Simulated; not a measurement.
Results of a calculation; reference values are marked as such.
Dispersion coefficients C6 (hartree bohr^6) between ground-configuration atoms and ions, from the Casimir-Polder integral (3/pi) of alpha_A(iw) alpha_B(iw). Code: a radial shooting solver on a logarithmic mesh with Libxc functionals. Model: non-relativistic Kohn-Sham, exchange-only LDA, spin-polarised, spherical densities, point nucleus. Response by self-consistent Sternheimer equations with the Hartree and adiabatic exchange-only LDA kernel.

C6,Kr,Rb+,Sr2+,Zr4+,Nb5+,Mo6+,Tc7+,Ru8+
Kr,152.1,,,,,,,
Rb+,94.44,60.52,,,,,,
Sr2+,65.45,42.83,30.76,,,,,
Zr4+,37.12,24.94,18.27,11.16,,,,
Nb5+,29.40,19.94,14.71,9.079,7.415,,,
Mo6+,23.83,16.28,12.08,7.522,6.166,5.142,,
Tc7+,19.66,13.52,10.08,6.326,5.200,4.349,3.686,
Ru8+,16.47,11.38,8.523,5.384,4.438,3.720,3.160,2.714

Static polarisabilities (bohr^3): Kr ([Kr]) 19.23, Rb+ ([Kr]) 9.828, Sr2+ ([Kr]) 6.121, Zr4+ ([Kr]) 3.077, Nb5+ ([Kr]) 2.345, Mo6+ ([Kr]) 1.842, Tc7+ ([Kr]) 1.482, Ru8+ ([Kr]) 1.215. The combination rule 2 Ca Cb / ((alpha_b/alpha_a) Ca + (alpha_a/alpha_b) Cb) gives 24.74 for Rb+-Zr4+, against 24.94 from the integral.

Timing: 8 timed runs behind this took 1.5 to 1.6 s of wall time each (median 1.5 s), on one thread (processor not recorded).
